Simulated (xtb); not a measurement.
C₄H₇, charge +1, singlet, at a GFN2-xTB geometry (a state made from the parent by changing its charge); GFN2-xTB in xtb.

This input is right and runs as meant.

xtb was given this input:
```
$ xtb mol.xyz --gfn 2 --chrg 1 --uhf 0 --json

# file mol.xyz
11

C     -0.35806310     1.28673292    -0.48156512
C      0.03663746     0.04105626    -0.01463764
C      1.40039509    -0.20939341     0.03557924
C     -0.95295165    -0.98253007     0.41091022
H     -1.40587553     1.55645384    -0.54321955
H      0.35990748     2.03330127    -0.79657886
H      1.78267455    -1.15788271     0.39497854
H      2.12981515     0.52745213    -0.27606699
H     -1.89859786    -0.53107179     0.69665079
H     -1.14874285    -1.66645226    -0.41638385
H     -0.57528782    -1.57699481     1.23889987
```

It converges to -11.57739 Eh.

Edit:
```diff
-$ xtb mol.xyz --gfn 2 --chrg 1 --uhf 0 --json
+$ xtb mol.xyz --gfn 3 --chrg 1 --uhf 0 --json
```

Problem. What does the program do after this edit?

Solution. --gfn 3 names no method. The program accepts it and gives the same energy as the correct input, -11.57739 Eh, so here the slip does no harm.

Edit:
```diff
-$ xtb mol.xyz --gfn 2 --chrg 1 --uhf 0 --json
+$ xtb mol.xyz --gfn 2 --chrg 1 --uhf 0 --solvent --json
```

Problem. What does the program do after this edit?

Solution. An option is misspelt. The program ignores the option; the run is otherwise unchanged.

Edit:
```diff
 # file mol.xyz
-11
+12
```

Problem. What happens when this is run?

Solution. The first line of the XYZ file counts one atom too many. The program stops before any SCF cycle: `-1- Error: Atom number missmatch in xyz file`.

Edit:
```diff
-C     -0.95295165    -0.98253007     0.41091022
+C    -0.95295165   -0.98253007
```

Problem. What does the program do after this edit?

Solution. The z coordinate of atom 4 was lost. The program stops before any SCF cycle: `-1- Error: Could not parse coordinates from xyz file`.
